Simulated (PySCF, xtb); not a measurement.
C2H5FO2Si, SMILES FC1([SiH3])OCO1.

GFN2-xTB in xtb at its own geometry gives an orbital gap of 5.18 eV and a dipole moment of 2.47 D.

Coordinates come from a PBE0-D3(BJ)/def2-SVP optimisation. The structure was generated by enumeration, and PubChem lists no compound with its InChIKey, so it may never have been made.

Problem. What does M06-2X/def2-TZVP (PySCF) give? (Estimate from the structure and the level; the computed values follow.)

Solution. gap 10.48 eV (levels -9.40 and 1.08 eV), dipole 1.88 D.
